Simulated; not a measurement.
Values are calculated unless marked as measured or tabulated.
Lv, 116 electrons, occupied as [Rn] 5f14 6d10 7s2 7p4 (a chosen configuration; the ground configuration is not known). Code: a radial shooting solver on a logarithmic mesh with Libxc functionals. Model: Dirac Kohn-Sham, PBEsol, spin-unpolarised, spherical densities, finite nucleus; open shells are shared between the two j in proportion to 2j + 1; Fermi nuclear charge, rms radius 6.12 fm (estimated from 0.836 A^(1/3) + 0.57 fm). Some entries of the table are withheld. Estimate them.

| orbital | occ. | eigenvalue (eV) | <1/r> (bohr^-1) |
|---|---|---|---|
| 1s1/2 | 2 | -210915.8 | 204.3 |
| 2s1/2 | 2 | -43636.43 | 55.57 |
| 2p1/2 | 2 | (1) | 57.00 |
| 2p3/2 | 4 | (2) | 30.00 |
| 3s1/2 | 2 | -11796.93 | (3) |
| 3p1/2 | 2 | -11305.26 | (4) |
| 3p3/2 | 4 | -8066.537 | (5) |
| 3d3/2 | 4 | -7257.441 | 12.18 |
| 3d5/2 | 6 | -6731.056 | 11.21 |
| 4s1/2 | 2 | -3436.486 | 8.115 |
| 4p1/2 | 2 | -3186.453 | 8.097 |
| 4p3/2 | 4 | -2252.559 | 5.669 |
| 4d3/2 | 4 | -1855.744 | 5.503 |
| 4d5/2 | 6 | -1711.300 | 5.153 |
| 4f5/2 | 6 | -1191.945 | 4.946 |
| 4f7/2 | 8 | -1148.941 | 4.816 |
| 5s1/2 | 2 | -929.2161 | 3.754 |
| 5p1/2 | 2 | -813.8406 | 3.670 |
| 5p3/2 | 4 | -538.9958 | 2.730 |
| 5d3/2 | 4 | -368.9797 | (6) |
| 5d5/2 | 6 | -331.1538 | (7) |
| 6s1/2 | 2 | -188.4037 | 1.701 |
| 6p1/2 | 2 | -144.2814 | 1.598 |
| 5f5/2 | 6 | -128.1629 | 2.045 |
| 5f7/2 | 8 | -119.6302 | 1.991 |
| 6p3/2 | 4 | -81.4953 | 1.197 |
| 6d3/2 | 4 | (8) | 0.9600 |
| 6d5/2 | 6 | (9) | 0.8918 |
| 7s1/2 | 2 | -21.0081 | 0.6645 |
| 7p1/2 | 1.33333 | -10.5213 | 0.5541 |
| 7p3/2 | 2.66667 | -4.0813 | 0.3766 |

Answer. 
(1) 2p1/2 eigenvalue (eV): -42712.65
(2) 2p3/2 eigenvalue (eV): -29401.50
(3) 3s1/2 <1/r> (bohr^-1): 19.22
(4) 3p1/2 <1/r> (bohr^-1): 19.46
(5) 3p3/2 <1/r> (bohr^-1): 12.29
(6) 5d3/2 <1/r> (bohr^-1): 2.532
(7) 5d5/2 <1/r> (bohr^-1): 2.387
(8) 6d3/2 eigenvalue (eV): -29.1146
(9) 6d5/2 eigenvalue (eV): -23.5286

The run behind this took 0.29 s on one thread (processor not recorded).
